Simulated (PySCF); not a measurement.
C2H9GaN (SMILES [CH3][Ga]([CH3])<-[NH3]), doublet, geometry from GFN2-xTB (such geometries of metal compounds can be far from the true shape) (the spin is typed, not shown lowest); PySCF with M06/STO-3G.

This input is right and runs as meant.

PySCF was given this input:
```python
from pyscf import gto, scf, dft

mol = gto.Mole()
mol.atom = '''
    Ga    0.355652    0.125675    0.458490
    C     1.057252    1.028231   -1.367268
    H     1.881702    0.474578   -1.820714
    H     1.402197    2.046522   -1.178389
    H     0.235676    1.079717   -2.085913
    C    -1.707799    0.525046    0.931879
    H    -2.196294   -0.323234    1.415391
    H    -2.247498    0.759459    0.010960
    H    -1.792891    1.385373    1.598212
    N    -0.396543   -1.793939   -0.883601
    H    -1.128874   -1.352949   -1.431240
    H    -0.805480   -2.584367   -0.395890
    H     0.305348   -2.143112   -1.528061
'''
mol.basis = 'sto-3g'
mol.charge = 0
mol.spin = 1
mol.verbose = 3
mol.build()

mf = dft.UKS(mol)
mf.xc = 'm06'
mf.kernel()
```

It converges to -2036.71740 Eh.

Edit:
```diff
 mf.xc = 'm06'
+mf.grids.level = 0
 mf.kernel()
```

Problem. Predict the outcome of the edited job.

Solution. grids.level = 0 is too coarse. The run ends without an error, but with the wrong result: -2036.63521 Eh against -2036.71740 Eh for the correct input (51.58 kcal/mol). Signs: electrons on the grid 59.007 in place of 59.000.

Edit:
```diff
 mol.atom = '''
-    Ga    0.355652    0.125675    0.458490
-    C     1.057252    1.028231   -1.367268
-    H     1.881702    0.474578   -1.820714
-    H     1.402197    2.046522   -1.178389
-    H     0.235676    1.079717   -2.085913
-    C    -1.707799    0.525046    0.931879
-    H    -2.196294   -0.323234    1.415391
-    H    -2.247498    0.759459    0.010960
-    H    -1.792891    1.385373    1.598212
-    N    -0.396543   -1.793939   -0.883601
-    H    -1.128874   -1.352949   -1.431240
-    H    -0.805480   -2.584367   -0.395890
-    H     0.305348   -2.143112   -1.528061
+Ga    0.35565171    0.12567504    0.45849011
+C     1.05725161    1.02823073   -1.36726847
+H     1.88170245    0.47457811   -1.82071374
+H     1.40219734    2.04652231   -1.17838924
+H     0.23567631    1.07971697   -2.08591315
+C    -1.70779912    0.52504554    0.93187866
+H    -2.19629358   -0.32323370    1.41539074
+H    -2.24749798    0.75945946    0.01096043
+H    -1.74609069    0.91219281    1.23172882
+N    -0.39654347   -1.79393875   -0.88360141
+H    -1.12887412   -1.35294866   -1.43124050
+H    -0.80548007   -2.58436714   -0.39589015
+H     0.30534776   -2.14311248   -1.52806115
 '''
```

Problem. What happens when this is run?

Solution. Atom 9 was placed far too close to atom 6. The run doesn't converge: `SCF not converged.`.

Edit:
```diff
 mol.charge = 0
-mol.spin = 1
+mol.spin = 3
 mol.build()
```

Problem. Predict the outcome of the edited job.

Solution. The spin was typed as 3, another state of the same parity. The run ends without an error, but with the wrong result: -2036.59865 Eh against -2036.71740 Eh for the correct input (74.5 kcal/mol). Signs: electrons (alpha, beta) 31, 28 in place of 30, 29; <S^2> 3.75 in place of 0.75.

Edit:
```diff
 mol.charge = 0
-mol.spin = 1
 mol.build()
```

Problem. Predict the outcome of the edited job.

Solution. spin was left out for an open shell. The run stops with an error: `RuntimeError: Electron number 59 and spin 0 are not consistent`.
